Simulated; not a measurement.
Valence configurations of the seaborgium ion Sg+ (all share [Rn]). Method: scalar-relativistic Kohn-Sham, PBE, spin-polarised, spherical densities, finite nucleus; open shells are filled with parallel spins first (spin-orbit coupling, left out, can overturn this in heavy ions); Fermi nuclear charge, rms radius 5.97 fm (estimated from 0.836 A^(1/3) + 0.57 fm); computed with a radial shooting solver on a logarithmic mesh with Libxc functionals. Energies are relative to 5f14 6d3 7s2; eigenvalues in eV for spin up.

| valence | E (eV) | moment (Bohr magnetons) | e(5f) | e(6d) | e(7p) | e(7s) |
|---|---|---|---|---|---|---|
| 5f14 6d3 7s2 | 0.000 | 3 | -38.953 | -12.561 | - | -14.795 |
| 5f14 6d4 7s1 | 0.280 | 5 | -37.179 | -11.858 | - | -14.493 |
| 5f14 6d3 7s1 7p1 | 5.689 | 5 | -40.766 | -14.284 | -8.295 | -16.336 |
| 5f12 6d5 7s2 | 59.818 | 7 | -51.082 | -15.405 | - | -16.011 |
| 5f13 6d3 7s2 7p1 | 35.300 | 5 | -48.863 | -16.628 | -8.716 | -17.384 |
| 5f14 6d2.5 7s1.5 7p1 | 5.921 | 4 | -41.726 | -14.666 | -8.417 | -16.517 |
| 5f13.5 6d3.5 7s2 | 13.542 | 4 | -41.977 | -13.295 | - | -15.135 |
| 5f13 6d4 7s2 | 28.023 | 5 | -45.005 | -14.012 | - | -15.448 |
| 5f14 6d2 7s2 7p1 | 5.968 | 3 | -42.686 | -15.032 | -8.496 | -16.666 |
| 5f14 6d4 7p1 | 7.863 | 5 | -39.079 | -13.327 | -7.926 | - |

NIST lists [Rn] 5f14 6d3 7s2 as the ground configuration; this level of theory agrees among the configurations tried. The energies are those of spherical high-spin densities, not of single terms.

Run times: 10 timed runs behind this took 0.46 to 0.49 s of wall time each (median 0.47 s), on one thread (processor not recorded).
